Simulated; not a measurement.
Ideal-gas functions of C2H4ClSn, SMILES `C=[CH][SnH][Cl]` radical at 600 K and 1 bar, from a frequency run at PBE0-D4/def2-TZVP.

Molar mass 182.22 g/mol, point group C1 (symmetry number 1), electronic degeneracy 2, moments of inertia 141.767, 197.526, 334.861 u Å². Harmonic wavenumbers (cm⁻¹, unscaled): 91, 115, 280, 353, 379, 487, 524, 568, 987, 996, 1021, 1252, 1425, 1642, 1822, 3124, 3158, 3212.

Use S(trans) = R[1.5 ln M + 2.5 ln T − 1.1517]; rotational temperatures θ = 24.2544 K / I; S(rot) = R[ln(√π/σ · √(T³/θAθBθC)) + 1.5]; for each mode x = 1.438777 ν̃/T, S = R[x/(eˣ − 1) − ln(1 − e⁻ˣ)] and H = RT x/(eˣ − 1); 1 cm⁻¹ = 0.0119627 kJ/mol; R = 8.31446 J/(mol·K).

Task: By hand: the entropy, in J/(mol·K).

Result: Translation 188.3. Rotation: θ = 0.1711, 0.1228, 0.0724 K, giving 124.0. Vibration, mode by mode: 20.99, 19.05, 11.78, 9.94, 9.39, 7.48, 6.94, 6.36, 2.86, 2.81, 2.68, 1.73, 1.24, 0.81, 0.57, 0.04, 0.04, 0.03, in all 104.7. Electronic 5.8. Sum 422.8 J/(mol·K).

Task: By hand: H − E and G − E in kJ/mol, counted from the electronic energy.

Result: Zero-point energy ½ × 21436 × 0.0119627 = 128.2; thermal vibration 31.7; translation, rotation and pV give 4 RT = 20.0. H − E = 179.9 kJ/mol, and G − E = 179.9 − 600 × 422.8/1000 = -73.8 kJ/mol.

Vibration gives 25 % of the entropy, 40.0 J/(mol·K) of it from the modes under 150 cm⁻¹: soft modes count most, and the harmonic formula is weakest for them. The sum counts one conformer and one mirror image; others add a mixing term.

Wall-clock times of runs on this molecule (8 atoms): PBE0-D4/def2-TZVP relaxation, 30 s; PBE0-D4/def2-TZVP vibrational analysis, 96 s. They ran on 4 threads of Arm Neoverse V2. The hosts were shared, so the times are rough. The program was a development build.
